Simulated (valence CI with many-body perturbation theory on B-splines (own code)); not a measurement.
E1 line list for Fr⁷³⁺

Level of theory: relativistic CI+MBPT: four valence electrons over a frozen Dirac-Fock core [Ne], radial functions for each j: 11 s, 11 p, 9 d, 7 f, 5 g, 2 h, 1 i, with the one-electron correlation potential Σ1, the two-electron term Σ2, the three-electron term Σ3, Breit, model QED; selected CI, second order for the rest (own B-spline code, finite nucleus).

No measured spectrum was set against this ion. As an estimate, large intervals hold to a few tenths of a per cent, small ones and those within an open d or f shell to about a per cent.

Lines 201 to 250 of 263 in falling wavelength, among levels below 174.50 Ry, chosen from the strongest by gf and those to the six lowest levels. Wavelengths and rates use the calculated energies. Electric multipoles are in the length gauge, E1 and E2 with the static RPA response of the core. Weak lines are less certain than strong ones. Lines between different terms over intervals too small for the method are left out, as are lines whose strength nearly cancels. The highest levels of a list are the least certain.

Levels are named by their leading jj configuration (3d3/2^4 stands for four electrons in 3d with j = 3/2), which in mixed levels can hold well under half, so a name can repeat and another be missing. Letters in brackets count levels of one name in rising energy.

| λ vac (Å) | Upper | Lower | A (s⁻¹) | S (a.u.) with core polarisation | S without |
| --- | --- | --- | --- | --- | --- |
| 11.21 | (3s^2 3d3/2 3d5/2) J=1 | (3s^2 3p1/2 3d5/2) J=2 | 1.62e+13 | 3.38e-02 | 3.43e-02 |
| 11.03 | (3s 3p1/2 3p3/2 3d3/2) J=2 [d] | (3s 3p1/2^2 3p3/2) J=2 | 2.51e+12 | 8.32e-03 | 8.43e-03 |
| 11.01 | (3s 3p1/2 3p3/2 3d3/2) J=1 [d] | (3s 3p1/2^2 3p3/2) J=2 | 9.94e+10 | 1.96e-04 | 1.99e-04 |
| 10.99 | (3s^2 3d3/2^2) J=2 | (3s^2 3p1/2 3d3/2) J=2 | 9.16e+12 | 3.00e-02 | 3.04e-02 |
| 10.83 | (3s^2 3d3/2^2) J=2 | (3s 3p1/2^2 3p3/2) J=1 | 4.65e+08 | 1.46e-06 | 1.46e-06 |
| 10.58 | (3s 3p1/2 3p3/2 3d5/2) J=2 [a] | (3s^2 3p1/2 3d3/2) J=2 | 1.73e+10 | 5.05e-05 | 5.11e-05 |
| 10.54 | (3s^2 3d3/2^2) J=2 | (3s 3p1/2^2 3p3/2) J=2 | 8.41e+10 | 2.43e-04 | 2.46e-04 |
| 10.54 | (3s^2 3d3/2^2) J=0 | (3s 3p1/2^2 3p3/2) J=1 | 2.15e+11 | 1.24e-04 | 1.26e-04 |
| 10.48 | (3s 3p1/2 3p3/2 3d5/2) J=3 [a] | (3s^2 3p1/2 3d3/2) J=2 | 1.17e+09 | 4.66e-06 | 4.72e-06 |
| 10.42 | (3s 3p1/2 3p3/2 3d5/2) J=2 [a] | (3s 3p1/2^2 3p3/2) J=1 | 3.72e+10 | 1.04e-04 | 1.05e-04 |
| 10.36 | (3s 3p1/2 3p3/2 3d5/2) J=3 [b] | (3s^2 3p1/2 3d3/2) J=2 | 1.98e+09 | 7.60e-06 | 7.69e-06 |
| 10.35 | (3s 3p1/2 3p3/2 3d5/2) J=1 [a] | (3s^2 3p1/2 3d3/2) J=2 | 4.51e+10 | 7.40e-05 | 7.50e-05 |
| 10.28 | (3s 3p1/2 3p3/2 3d5/2) J=2 [b] | (3s^2 3p1/2 3d3/2) J=2 | 2.66e+11 | 7.13e-04 | 7.22e-04 |
| 10.21 | (3s 3p1/2 3p3/2 3d5/2) J=3 [c] | (3s^2 3p1/2 3d3/2) J=2 | 5.01e+09 | 1.84e-05 | 1.87e-05 |
| 10.20 | (3s 3p1/2 3p3/2 3d5/2) J=1 [a] | (3s 3p1/2^2 3p3/2) J=1 | 3.02e+11 | 4.75e-04 | 4.81e-04 |
| 10.16 | (3s 3p1/2 3p3/2 3d5/2) J=2 [a] | (3s 3p1/2^2 3p3/2) J=2 | 1.69e+11 | 4.37e-04 | 4.43e-04 |
| 10.14 | (3s 3p1/2 3p3/2 3d5/2) J=2 [b] | (3s 3p1/2^2 3p3/2) J=1 | 1.31e+11 | 3.37e-04 | 3.41e-04 |
| 10.07 | (3s 3p1/2 3p3/2 3d5/2) J=3 [a] | (3s 3p1/2^2 3p3/2) J=2 | 1.13e+11 | 3.97e-04 | 4.02e-04 |
| 10.03 | (3s 3p1/2 3p3/2 3d5/2) J=1 [c] | (3s^2 3p1/2 3d3/2) J=2 | 7.15e+09 | 1.07e-05 | 1.08e-05 |
| 10.03 | (3s^2 3p3/2 3d5/2) J=2 | (3s^2 3p1/2 3p3/2) J=2 | 6.54e+10 | 1.63e-04 | 1.65e-04 |
| 10.02 | (3s 3p1/2 3p3/2 3d5/2) J=3 [d] | (3s^2 3p1/2 3d3/2) J=2 | 1.42e+08 | 4.93e-07 | 5.04e-07 |
| 10.02 | (3s 3p1/2 3p3/2 3d5/2) J=2 [c] | (3s^2 3p1/2 3d3/2) J=2 | 6.46e+09 | 1.60e-05 | 1.62e-05 |
| 10.01 | (3s 3p1/2 3p3/2 3d5/2) J=1 [b] | (3s 3p1/2^2 3p3/2) J=1 | 5.69e+10 | 8.46e-05 | 8.57e-05 |
| 9.962 | (3s 3p1/2 3p3/2 3d5/2) J=3 [b] | (3s 3p1/2^2 3p3/2) J=2 | 1.73e+10 | 5.90e-05 | 5.98e-05 |
| 9.948 | (3s 3p1/2 3p3/2 3d5/2) J=1 [a] | (3s 3p1/2^2 3p3/2) J=2 | 6.61e+09 | 9.63e-06 | 9.77e-06 |
| 9.941 | (3s^2 3p3/2 3d5/2) J=2 | (3s^2 3p1/2 3p3/2) J=1 | 1.22e+09 | 2.96e-06 | 3.01e-06 |
| 9.928 | (3s 3p1/2 3p3/2 3d5/2) J=2 [d] | (3s^2 3p1/2 3d3/2) J=2 | 2.15e+09 | 5.19e-06 | 5.25e-06 |
| 9.892 | (3s 3p1/2 3p3/2 3d5/2) J=1 [c] | (3s 3p1/2^2 3p3/2) J=1 | 9.62e+09 | 1.38e-05 | 1.40e-05 |
| 9.888 | (3s 3p1/2 3p3/2 3d5/2) J=2 [b] | (3s 3p1/2^2 3p3/2) J=2 | 2.15e+11 | 5.12e-04 | 5.19e-04 |
| 9.881 | (3s 3p1/2 3p3/2 3d5/2) J=2 [c] | (3s 3p1/2^2 3p3/2) J=1 | 7.08e+10 | 1.69e-04 | 1.71e-04 |
| 9.866 | (3s 3p1/2 3p3/2 3d5/2) J=0 | (3s 3p1/2^2 3p3/2) J=1 | 8.94e+11 | 4.24e-04 | 4.29e-04 |
| 9.831 | (3s^2 3p3/2 3d5/2) J=3 | (3s^2 3p1/2 3p3/2) J=2 | 1.02e+07 | 3.35e-08 | 3.27e-08 |
| 9.821 | (3s 3p1/2 3p3/2 3d5/2) J=3 [c] | (3s 3p1/2^2 3p3/2) J=2 | 2.36e+11 | 7.71e-04 | 7.81e-04 |
| 9.791 | (3s 3p1/2 3p3/2 3d5/2) J=2 [d] | (3s 3p1/2^2 3p3/2) J=1 | 6.69e+10 | 1.55e-04 | 1.57e-04 |
| 9.770 | (3s 3p1/2 3p3/2 3d5/2) J=1 [b] | (3s 3p1/2^2 3p3/2) J=2 | 1.06e+11 | 1.47e-04 | 1.49e-04 |
| 9.726 | (3s^2 3p3/2 3d5/2) J=1 | (3s^2 3p1/2 3p3/2) J=2 | 1.01e+11 | 1.38e-04 | 1.40e-04 |
| 9.654 | (3s 3p1/2 3p3/2 3d5/2) J=1 [c] | (3s 3p1/2^2 3p3/2) J=2 | 1.50e+10 | 2.00e-05 | 2.02e-05 |
| 9.650 | (3s^2 3d3/2 3d5/2) J=3 | (3s^2 3p1/2 3d3/2) J=2 | 3.41e+08 | 1.06e-06 | 1.06e-06 |
| 9.646 | (3s 3p1/2 3p3/2 3d5/2) J=3 [d] | (3s 3p1/2^2 3p3/2) J=2 | 2.81e+09 | 8.70e-06 | 8.82e-06 |
| 9.644 | (3s 3p1/2 3p3/2 3d5/2) J=2 [c] | (3s 3p1/2^2 3p3/2) J=2 | 2.55e+10 | 5.65e-05 | 5.73e-05 |
| 9.643 | (3s^2 3p3/2 3d5/2) J=1 | (3s^2 3p1/2 3p3/2) J=1 | 7.87e+09 | 1.04e-05 | 1.06e-05 |
| 9.558 | (3s 3p1/2 3p3/2 3d5/2) J=2 [d] | (3s 3p1/2^2 3p3/2) J=2 | 1.23e+11 | 2.66e-04 | 2.69e-04 |
| 9.558 | (3s^2 3d3/2 3d5/2) J=2 | (3s^2 3p1/2 3d3/2) J=2 | 2.47e+10 | 5.32e-05 | 5.39e-05 |
| 9.517 | (3s^2 3d3/2 3d5/2) J=1 | (3s^2 3p1/2 3d3/2) J=2 | 1.92e+09 | 2.45e-06 | 2.48e-06 |
| 9.431 | (3s^2 3d3/2 3d5/2) J=2 | (3s 3p1/2^2 3p3/2) J=1 | 5.84e+09 | 1.21e-05 | 1.22e-05 |
| 9.392 | (3s^2 3d3/2 3d5/2) J=1 | (3s 3p1/2^2 3p3/2) J=1 | 1.24e+09 | 1.52e-06 | 1.54e-06 |
| 9.300 | (3s^2 3d3/2 3d5/2) J=3 | (3s 3p1/2^2 3p3/2) J=2 | 2.01e+10 | 5.59e-05 | 5.66e-05 |
| 9.215 | (3s^2 3d3/2 3d5/2) J=2 | (3s 3p1/2^2 3p3/2) J=2 | 1.75e+08 | 3.37e-07 | 3.43e-07 |
| 9.177 | (3s^2 3d3/2 3d5/2) J=1 | (3s 3p1/2^2 3p3/2) J=2 | 3.15e+10 | 3.61e-05 | 3.65e-05 |
| 8.262 | (3p1/2^2 3p3/2 3d3/2) J=2 | (3s^2 3p1/2 3p3/2) J=2 | 8.93e+07 | 1.24e-07 | 1.28e-07 |

Timing: the run behind this took 3.2 min of wall time on one thread of Arm Neoverse V2. The host was shared with other jobs, which can slow a run.
